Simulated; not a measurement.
Results of a calculation; reference values are marked as such.
Task: Db+, 104 electrons, occupied as [Rn] 5f14 6d2 7s1 7p1 (not the ground configuration). Level of theory: Dirac Kohn-Sham, PBEsol, spin-unpolarised, spherical densities, finite nucleus; open shells fill j = l - 1/2 first; Fermi nuclear charge, rms radius 5.96 fm (estimated from 0.836 A^(1/3) + 0.57 fm) (a radial shooting solver on a logarithmic mesh with Libxc functionals). Some entries of the table are withheld. Estimate them.

| orbital | occ. | eigenvalue (hartree) | r(max) (bohr) | <r> (bohr) |
|---|---|---|---|---|
| 1s1/2 | 2 | -5917.938 | 0.006221 | 0.01107 |
| 2s1/2 | 2 | -1166.269 | 0.03912 | 0.04548 |
| 2p1/2 | 2 | (1) | 0.02654 | 0.03593 |
| 2p3/2 | 4 | (2) | 0.03735 | 0.04810 |
| 3s1/2 | 2 | -306.6430 | 0.1116 | 0.1195 |
| 3p1/2 | 2 | -290.5601 | 0.1022 | 0.1111 |
| 3p3/2 | 4 | -224.3249 | 0.1233 | 0.1328 |
| 3d3/2 | 4 | -199.0691 | 0.09369 | 0.1136 |
| 3d5/2 | 6 | -186.8739 | 0.09903 | 0.1197 |
| 4s1/2 | 2 | -84.28343 | 0.2471 | 0.2571 |
| 4p1/2 | 2 | -76.61905 | 0.2417 | 0.2532 |
| 4p3/2 | 4 | -58.24706 | 0.2810 | 0.2938 |
| 4d3/2 | 4 | -46.21770 | 0.2672 | 0.2862 |
| 4d5/2 | 6 | -43.06156 | 0.2777 | 0.2975 |
| 4f5/2 | 6 | -27.21348 | 0.2295 | 0.2782 |
| 4f7/2 | 8 | -26.31205 | 0.2339 | 0.2835 |
| 5s1/2 | 2 | -20.44912 | 0.4975 | (3) |
| 5p1/2 | 2 | -17.16619 | 0.5049 | 0.5283 |
| 5p3/2 | 4 | -12.18945 | 0.5815 | 0.6119 |
| 5d3/2 | 4 | -7.39556 | 0.6089 | 0.6598 |
| 5d5/2 | 6 | -6.67065 | 0.6320 | 0.6873 |
| 6s1/2 | 2 | -3.40374 | 1.025 | 1.113 |
| 6p1/2 | 2 | -2.35943 | 1.096 | 1.219 |
| 6p3/2 | 4 | -1.52170 | 1.308 | 1.482 |
| 5f5/2 | 6 | -1.26120 | 0.7161 | 0.8878 |
| 5f7/2 | 8 | -1.13857 | 0.7313 | 0.9143 |
| 7s1/2 | 1 | -0.51100 | 2.540 | (4) |
| 6d3/2 | 2 | -0.44596 | 1.719 | 2.183 |
| 6d5/2 | 0 | -0.39551 | 1.832 | 2.341 |
| 7p1/2 | 1 | -0.32050 | 3.040 | 3.514 |
| 7p3/2 | 0 | -0.24185 | 3.688 | 4.237 |

Result: 
(1) 2p1/2 eigenvalue (hartree): -1132.546
(2) 2p3/2 eigenvalue (hartree): -854.4441
(3) 5s1/2 <r> (bohr): 0.5161
(4) 7s1/2 <r> (bohr): 2.889

The run behind this took 0.22 s on one thread (processor not recorded).
